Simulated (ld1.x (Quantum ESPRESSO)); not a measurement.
Pseudopotential generation for neptunium (Np): TM, PBEsol, fully relativistic.

* Element: Np
* Generator: ld1.x (Quantum ESPRESSO) 7.5
* Type: norm-conserving Troullier–Martins (Kleinman–Bylander form)
* Functional: PBEsol
* Relativity: fully relativistic
* Frozen core: [Xe] 4f14 5d10
* Valence charge: 15
* Reference configuration: 5f4 6s2 6p6 6d1 7s0 7p0 (charge +2)
* Partial waves: 6p (bound): rc 2.30 bohr; 6d (bound): rc 3.85 bohr; 5f (bound): rc 1.40 bohr; 6s (bound): rc 2.15 bohr
* Local potential: the s channel
* Core correction: none

Open shells are filled in proportion to 2j + 1 (rel_dist='average').

Poles of the logarithmic derivatives, all-electron (AE) and pseudo (PS). s: poles at -0.6, 2.9 (AE) and -0.9, 1.8 (PS) Ry. p1/2: poles at -0.0, 3.7 (AE) and 0.0, 3.9 (PS) Ry. p3/2: poles at -2.5, 0.4, 4.3 (AE) and -2.5, 0.3, 3.5 (PS) Ry. d3/2: poles at -0.9, 1.7 (AE) and -0.9, 1.6 (PS) Ry. d5/2: poles at -0.8, 1.8 (AE) and -0.8, 1.7 (PS) Ry. f5/2: poles at -1.3, 0.9, 4.0 (AE) and -1.3, 0.8, 3.9 (PS) Ry. f7/2: poles at -1.2, 0.9, 4.1 (AE) and -1.2, 0.9, 4.0 (PS) Ry. Test radius 4.21 bohr.

* Largest excitation error: +1881 meV (all-electron minus pseudo) for 5f4 6s2 6p6 6d1 7s2 7p0, out of 7 test configurations

An occupied level of the Bessel-basis test differs from the generator's by 0.99 Ry, so cutoffs and ghosts were not judged.

Cost: the calculation behind this needed 6.5 s of wall time on one thread (processor not recorded).
